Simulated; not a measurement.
Other settings, tried on Ag₂F⁺.

```yaml
crystal:
  periodic: [false, false, false]
  atoms:
    - {symbol: Ag, position_ang: [-0.278387, -2.046776, -0.324096]}
    - {symbol: Ag, position_ang: [0.277315, 2.046322, 0.327876]}
    - {symbol: F, position_ang: [0.001062, 0.000454, -0.003780]}
basis:
  gaussian: {orbitals: def2-TZVP, final_grid: {core_spheres: 20, valence_spheres: 16, degree: 47}}
total_charge: 1
hamiltonian: {xc: {name: PBE0}, dispersion: d4}
scf: {lower_state_search: off}
```

```sh
$ dft run in.yaml --threads 4 --pin off --events-out ev --progress --plain --max-ram 3916MiB
```

Shortened log:

```
Functional definition: PBE0
928 factors; their error is unknown
mean field evaluation 1: about -10695.0352 eV, gradient 9.9e1 eV
mean field evaluation 2: about -10561.0433 eV, gradient 2.5e2 eV
mean field evaluation 4: about -10708.2992 eV, gradient 1.0e1 eV
mean field evaluation 8: about -10708.4576 eV, gradient 1.6e-2 eV
mean field evaluation 16: about -10708.5256 eV, gradient 8.0e-6 eV
mean field -10708.52556407 eV, -393.5310559803 hartree, gradient 8.0e-6 eV, S^2 0.000000; 0 other end points of the search recorded, 0 dependent functions left out
reference -10708.52561072 eV, -393.5310576947 hartree; 23, 23 occupied and 88, 88 virtual orbitals, 928 factors
Total energy: -10708.57498732 eV, -393.5328722512 hartree
Checks for a lower state left out: stability, starts, cluster_reference, orbital_swaps, neighbouring_geometries, increment
```

Run time 0.75 s (4 threads of Intel Xeon Platinum 8259CL on a shared host).

In the def2 sets Ag takes a core potential; there is no spin–orbit coupling.
